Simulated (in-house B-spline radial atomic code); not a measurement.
Removing one electron from the fermium ion Fm⁹⁸⁺

Closed shell 1s2. Computed with a B-spline radial code for spherical atoms: Koopmans values of Dirac-Hartree-Fock plus a diagonal self-energy, in second order or with its direct term screened (direct RPA, with the hole-particle interaction, or full time-dependent Hartree-Fock), linearised in energy; no-pair Dirac-Coulomb Hamiltonian, finite nucleus. Shifts add to the Koopmans value (the ΔSCF shift is orbital relaxation alone); the final value takes TDHF screening with Breit and QED.

Command:
```bash
python run_mb.py task.json out
```
Settings (nuclear radius in fm, box in bohr, cutoff in hartree):
```
basis_form          2
Z                   100
core_configuration  1s2
rms_radius          5.88517
mass_number         257
speed_of_light      137.036
box_radius          1.598
lmax                7
intervals           54
virtual_cutoff      40000.0
```

Time taken, with all properties: 0.7 s on 1 thread of Arm Neoverse N1 (shared host).

Energies in eV:

```tsv
subshell	Koopmans	ΔSCF shift	second order	direct RPA	hole-particle	TDHF	Breit + QED	final
1s1/2	158956.38	-2.831	?	?	?	?	?	?
```

Problem. What does the self-energy do to 1s1/2?

Solution. It shifts the removal energy by -1.259 eV in second order, -1.214 with direct RPA, -1.261 with the hole-particle term and -1.271 with TDHF screening (quasi-particle weight 1.000); Breit and QED add -795.193 eV. The final value is 158159.91 eV, against 158171 ± 6 eV (NIST, tabulated theory). Recoil and two-electron QED terms are left out.
